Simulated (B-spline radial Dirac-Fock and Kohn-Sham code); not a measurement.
# Compton profile of Cm⁴⁰⁺

System: the Cm⁴⁰⁺ ion in the configuration 1s2 2s2 2p6 3s2 3p6 3d10 4s2 4p6 4d10 4f10.

Input of the calculation (task.json; shells as n, l, electrons):

```json
{"items": [{
  "Z": 96,
  "q": 40,
  "cfg": [[1, 0, 2], [2, 0, 2], [2, 1, 6], [3, 0, 2], [3, 1, 6], [3, 2, 10], [4, 0, 2], [4, 1, 6], [4, 2, 10], [4, 3, 10]],
  "A": 247,
  "rrms": 5.8153,
  "do": ["scatter"],
  "s": [0.0, 0.05, 0.1, 0.15, 0.2, 0.25, 0.3, 0.35, 0.4, 0.45, 0.5, 0.6, 0.7, 0.8, 0.9, 1.0, 1.1, 1.2, 1.4, 1.6, 1.8, 2.0, 2.5, 3.0, 3.5, 4.0, 5.0, 6.0],
  "pz": [0, 0.1, 0.2, 0.3, 0.4, 0.5, 0.6, 0.8, 1.0, 1.2, 1.4, 1.6, 1.8, 2.0, 2.5, 3.0, 4.0, 5.0, 7.0, 10.0, 15.0, 20.0, 30.0, 40.0, 60.0, 100.0],
  "hv_scatter": [2000, 5000, 8047.8, 10000, 50000, 100000, 200000, 500000]
}]}
```

Command: `python xray_run.py task.json out`

These are calculated numbers from an atomic code on a B-spline grid; the model is the impulse approximation on Dirac-Fock orbitals of the configuration average with a finite nucleus. pz is in atomic units of momentum; subshell profiles are per electron, for a selection of subshells; open shells are spread over both j values by their weights.

```
 pz   J total   J 4d5/2   J 4f5/2   J 4f7/2
  4     1.998    0.0514    0.0397    0.0401
  5     1.856    0.0483    0.0392    0.0397
  7     1.510    0.0363    0.0364    0.0366
 10     1.014    0.0153    0.0264    0.0263
 15    0.5406   0.00296    0.0100   0.00973
 20    0.3201   0.00251   0.00307   0.00291
 30    0.1330   0.00119  0.000285  0.000258
 40   0.06483  0.000339  3.37e-05  2.91e-05
 60   0.02156  2.78e-05  1.03e-06    < 1e-6
100  0.005256    < 1e-6    < 1e-6    < 1e-6
```

Q: What is the peak value J(0), and which subshell contributes most to it?

A: J(0) = 2.240. The 4d5/2 subshell gives the largest part, 14 %.

Mean momentum ⟨p⟩ by subshell (a.u.): 1s1/2 121, 2s1/2 43.0, 2p1/2 55.6, 2p3/2 43.5, 3s1/2 21.2, 3p1/2 25.2, 3p3/2 21.6, 3d3/2 26.0, 3d5/2 24.9, 4s1/2 11.8, 4p1/2 13.3, 4p3/2 11.9, 4d3/2 13.4, 4d5/2 13.0, 4f5/2 14.5, 4f7/2 14.3.
